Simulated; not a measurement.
C21H15N3⁺, that is 2,4,6-triphenyltriazine with one electron fewer, relaxed as a doublet with UKS r2SCAN-D4/def2-SVP, starting from the r2SCAN-D4/def2-SVP geometry of the neutral singlet. Force threshold 0.03 eV/Å.

Single mean-field runs in def2-SVP are fitted with def2-universal-jkfit.

Start:

| atom | x (Å) | y (Å) | z (Å) |
| --- | --- | --- | --- |
| C1 | -3.716 | 4.166 | 0.381 |
| C2 | -2.346 | 4.448 | 0.383 |
| C3 | -1.418 | 3.411 | 0.288 |
| C4 | -1.854 | 2.078 | 0.190 |
| C5 | -0.871 | 0.976 | 0.089 |
| N6 | 0.431 | 1.294 | 0.091 |
| C7 | 1.284 | 0.265 | -0.002 |
| C8 | 2.734 | 0.564 | -0.004 |
| C9 | 3.184 | 1.893 | 0.089 |
| C10 | 4.550 | 2.173 | 0.086 |
| C11 | 5.480 | 1.131 | -0.009 |
| C12 | 5.038 | -0.193 | -0.102 |
| C13 | 3.673 | -0.477 | -0.100 |
| N14 | 0.908 | -1.018 | -0.093 |
| C15 | -0.413 | -1.242 | -0.087 |
| C16 | -0.880 | -2.643 | -0.186 |
| C17 | -2.255 | -2.934 | -0.184 |
| C18 | -2.693 | -4.255 | -0.276 |
| C19 | -1.764 | -5.298 | -0.372 |
| C20 | -0.393 | -5.014 | -0.374 |
| C21 | 0.048 | -3.694 | -0.281 |
| N22 | -1.339 | -0.276 | 0.001 |
| C23 | -3.233 | 1.802 | 0.189 |
| C24 | -4.157 | 2.841 | 0.284 |
| H25 | -4.443 | 4.981 | 0.456 |
| H26 | -2.000 | 5.483 | 0.459 |
| H27 | -0.344 | 3.612 | 0.287 |
| H28 | 2.443 | 2.692 | 0.162 |
| H29 | 4.894 | 3.209 | 0.158 |
| H30 | 6.552 | 1.353 | -0.012 |
| H31 | 5.764 | -1.008 | -0.176 |
| H32 | 3.309 | -1.505 | -0.171 |
| H33 | -2.965 | -2.108 | -0.109 |
| H34 | -3.764 | -4.475 | -0.275 |
| H35 | -2.108 | -6.333 | -0.444 |
| H36 | 0.334 | -5.827 | -0.448 |
| H37 | 1.113 | -3.453 | -0.282 |
| H38 | -3.557 | 0.762 | 0.112 |
| H39 | -5.228 | 2.619 | 0.282 |

Task: Estimate the energy that the relaxation releases and the steps that it takes.

Result: 1.0 kcal/mol, in 6 steps; 60 s on 2 threads of AMD EPYC 7R13 on a shared host and a share (18 GiB) of an NVIDIA H100 80GB HBM3. The force fell under the threshold at step 4, but the optimiser went on. No frequencies were taken in this run, so the end may be a saddle point.

Task: Does the start keep its bonding and symmetry?

Result: By distances, no bond broke or formed. The bond that changes most is C16–C17, from 1.41 to 1.42 Å (atoms count from 1). Point group D3h at the start, C2v at the end, both within 0.05 Å.

Task: Predict the relaxed structure.

Result: 
Cartesian coordinates in Å:
```
C -3.7461 4.1162 0.3784
C -2.3682 4.4258 0.3819
C -1.4174 3.4109 0.2879
C -1.8342 2.0742 0.1893
C -0.8412 0.9923 0.0892
N 0.4577 1.3038 0.0908
C 1.3100 0.2705 -0.0028
C 2.7500 0.5678 -0.0050
C 3.1982 1.9097 0.0892
C 4.5567 2.1862 0.0869
C 5.4868 1.1328 -0.0089
C 5.0496 -0.2029 -0.1028
C 3.6927 -0.4869 -0.1011
N 0.9363 -1.0159 -0.0941
C -0.3798 -1.2443 -0.0888
C -0.8634 -2.6310 -0.1853
C -2.2577 -2.8992 -0.1821
C -2.7227 -4.2114 -0.2729
C -1.8106 -5.2636 -0.3677
C -0.4228 -5.0025 -0.3714
C 0.0485 -3.6938 -0.2806
N -1.3104 -0.2703 0.0000
C -3.2207 1.7684 0.1863
C -4.1671 2.7891 0.2808
H -4.4820 4.9217 0.4528
H -2.0471 5.4681 0.4589
H -0.3499 3.6374 0.2895
H 2.4570 2.7070 0.1623
H 4.9082 3.2184 0.1590
H 6.5581 1.3540 -0.0107
H 5.7810 -1.0115 -0.1768
H 3.3277 -1.5127 -0.1728
H -2.9542 -2.0621 -0.1080
H -3.7968 -4.4121 -0.2699
H -2.1675 -6.2948 -0.4394
H 0.2848 -5.8326 -0.4459
H 1.1185 -3.4792 -0.2825
H -3.5290 0.7243 0.1085
H -5.2329 2.5483 0.2779
```
Bond lengths: 21 × C–C 1.39 to 1.47 Å; 6 × C–N 1.34 to 1.35 Å; 15 × C–H 1.09 Å.
